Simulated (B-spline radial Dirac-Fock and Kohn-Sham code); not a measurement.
Magnetic form factor of the 6d shell of Db

System: the free dubnium atom in the configuration [Rn] 5f14 6d2 7s2 7p1 (not the ground configuration).

Method: configuration-average Dirac-Fock orbitals. Computed with an atomic code on a B-spline grid. ⟨j_K⟩ is the integral of the 6d radial density with the spherical Bessel function j_K(4πsr), s = sin θ/λ.

```tsv
s (Å⁻¹)	⟨j0⟩	⟨j2⟩	⟨j4⟩
0	1.0000	0.0000	0.0000
0.1	0.6332	0.1315	0.0105
0.11	0.5761	0.1485	0.0142
0.13	0.4644	0.1783	0.0236
0.15	0.3605	0.2007	0.0349
0.18	0.2272	0.2186	0.0538
0.21	0.1249	0.2191	0.0726
0.24	0.0526	0.2059	0.0889
0.28	-0.0053	0.1750	0.1041
0.33	-0.0338	0.1284	0.1115
0.38	-0.0347	0.0843	0.1077
0.44	-0.0208	0.0427	0.0934
0.51	-0.0020	0.0122	0.0707
0.6	0.0135	-0.0044	0.0423
0.69	0.0179	-0.0062	0.0207
0.8	0.0142	-0.0008	0.0051
0.93	0.0064	0.0058	-0.0015
1.09	-0.0003	0.0088	-0.0007
1.26	-0.0020	0.0070	0.0027
1.46	-0.0003	0.0030	0.0051
```

Radial moments of the shell: ⟨r²⟩ = 6.330, ⟨r⁴⟩ = 74.79, ⟨r⁶⟩ = 1559 in powers of bohr.
